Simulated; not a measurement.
All-electron atom: Nb+ in [Kr] 4d4 (the NIST ground configuration).

All-electron calculation, Dirac Kohn-Sham, PBEsol, spin-unpolarised, spherical densities, point nucleus; open shells fill j = l - 1/2 first. Program: a radial shooting solver on a logarithmic mesh with Libxc functionals.

Energy parts (hartree):
total: -3817.76563
kinetic: 3951.67239
electron-nucleus: -9213.23603
Hartree: 1560.40903
exchange-correlation: -116.61102

Orbitals (lengths in bohr, moments of r in powers of bohr; r(90%) holds 90 % of the orbital's charge):
orbital  occ.  eigenvalue (hartree)   <1/r>  r(90%)      <r^4>
1s1/2       2             -690.6690   42.38  0.0647  7.999e-06
2s1/2       2             -96.78766   9.621   0.244   0.001494
2p1/2       2             -88.85819   9.598   0.220  0.0009964
2p3/2       4             -85.34179   9.161   0.226   0.001110
3s1/2       2             -16.32868   3.273   0.656    0.07902
3p1/2       2             -13.34376   3.171   0.665    0.08279
3p3/2       4             -12.77396   3.066   0.680    0.09068
3d3/2       4              -7.49830   2.871   0.692    0.09872
3d5/2       6              -7.39220   2.843   0.697     0.1017
4s1/2       2              -2.37367   1.175    1.70      3.573
4p1/2       2              -1.55184   1.050    1.91      5.784
4p3/2       4              -1.47475   1.020    1.96      6.394
4d3/2       4              -0.34279  0.6601    3.34      55.64
4d5/2       0              -0.33666  0.6525    3.38      58.30

The highest occupied level is 4d3/2 at -9.328 eV. Summed over all electrons, <r^2> = 39.72 bohr^2, which gives a Langevin (diamagnetic) susceptibility term of -31.5 x 10^-6 cm^3/mol. The density falls to 0.001 e/bohr^3 at r = 4.07 bohr.

The calculation behind this needed 0.11 s of wall time on one thread (processor not recorded).
